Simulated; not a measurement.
Isomers of C2H4N2. Gas-phase values, no solvent. One relaxed conformer stands for each flexible species; it need not be the lowest. Strings in code marks are SMILES.

Quantity: electronic energy of isomers of C2H4N2 relative to `CNC#N`, in kJ/mol.

A: `N=C=CN`
B: `[H]/N=C\N=C` (C–N–C–N torsion 68°)
C: `[H]/N=C\C=N/[H]` (N–C–C–N torsion 180°)
D: `CN=C=N`
E: `NC#CN`

**Question.** Rank these by electronic energy of isomers of C2H4N2 relative to `CNC#N` (lowest first), as PBE0/cc-pVTZ // B3LYP-D3(BJ)/def2-TZVP gives it.

**Answer.** D (-2.66 kJ/mol), C (40.31 kJ/mol), B (50.4 kJ/mol), A (80.8 kJ/mol), E (117.4 kJ/mol)
